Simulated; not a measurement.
Reactions of F₃H₃SSi₂, SMILES `F[SiH2]S[SiH](F)F`.

Calculated with an electronic-structure code (gas phase, PBE0-D4/def2-TZVP geometries, no zero-point term in ΔE). CCSD(T)/CBS is the MP2 limit (def2-TZVPP, def2-QZVPP) plus CCSD(T) − MP2 in def2-TZVPP, frozen cores. This one scheme is used for every species, atoms too. DFT in def2-TZVPP. No spin–orbit coupling; open shells (•) take unrestricted orbitals. Spin–orbit coupling would lower the free atoms: a little for F. For Ge outer-core shells are correlated without core-valence functions, so the limit isn't a true one: a few kJ/mol of doubt a bond, and 10 to 20 or more in all where bonds break to atoms. Scalar relativity is left out up to krypton. Each species was taken in one conformer, which may not be the lowest.

```
                                                                                 reaction  CCSD(T)/CBS(def2) (kJ/mol)
                `F[SiH2]S[SiH](F)F` + `CO[SiH](O)F` → `CO[SiH](F)O[SiH2]F` + `F[SiH](F)S`                         -60
            `F[SiH2]S[SiH](F)F` + `[AlH2][GeH3]` → `F[SiH](F)[GeH3]` + `F[SiH2][S][AlH2]`                         -39
                                    `F[SiH2]S[SiH](F)F` + H₂O → `O[SiH](F)S[SiH2]F` + H–F                          32
                                           `F[SiH2]S[SiH](F)F` → F• + `F[SiH](F)S[SiH2]`•                           ?
`F[SiH2]S[SiH](F)F` + `O[Si](F)(Cl)O[SiH3]` → `O[SiH2]S[SiH](F)F` + `F[Si](F)(Cl)O[SiH3]`                           1
         `F[SiH2]S[SiH](F)F` + `[SiH3]CO[SiH3]` → `F[SiH2]S[SiH2]F` + `FC([SiH3])O[SiH3]`                         211
                        `F[SiH2]S[SiH](F)F` + `C=C(N)S` → `N[SiH](F)F` + `C=C(S)S[SiH2]F`                         -16
                            `F[SiH2]S[SiH](F)F` + `CCCOC` → `CO[SiH2]S[SiH](F)F` + `CCCF`                           ?
                      `F[SiH2]S[SiH](F)F` + `B[SiH2]O` → `B[SiH2]O[SiH2]F` + `F[SiH](F)S`                           ?
          `F[SiH2]S[SiH](F)F` + `C[O][GeH2][Cl]` → `CO[SiH](F)S[SiH2]F` + `[F][GeH2][Cl]`                           3
```

Fill in the missing values. (An estimate is asked.)

Computed: `F[SiH2]S[SiH](F)F` → F• + `F[SiH](F)S[SiH2]`•: +651.8 kJ/mol; `F[SiH2]S[SiH](F)F` + `CCCOC` → `CO[SiH2]S[SiH](F)F` + `CCCF`: +47.9 kJ/mol; `F[SiH2]S[SiH](F)F` + `B[SiH2]O` → `B[SiH2]O[SiH2]F` + `F[SiH](F)S`: -63.9 kJ/mol.

Largest T1 diagnostic: 0.014, for `F[SiH](F)S[SiH2]`•.

Wall-clock times of runs on species here (2 to 15 atoms): CCSD(T)/def2-QZVPP single point (3 runs), 0.75 to 6 s each on 2 threads, plus one NVIDIA H100 GPU for one of the runs; MP2/def2-QZVPP single point (25 runs), 2.7 to 45 s each on 2 to 4 threads, plus one NVIDIA H100 GPU for 4 of the runs; PBE0-D4/def2-TZVP relaxation (28 runs), 0.76 s to 1.7 min each on 2 to 4 threads, plus one NVIDIA H100 GPU for 4 of the runs; PBE0-D4/def2-TZVP vibrational analysis (19 runs), 0.8 s to 3.6 min each on 2 to 4 threads. They ran on various AMD EPYC, Arm Neoverse and Intel Xeon processors (where recorded). Some hosts and some GPUs were shared with other jobs. The program was a development build.
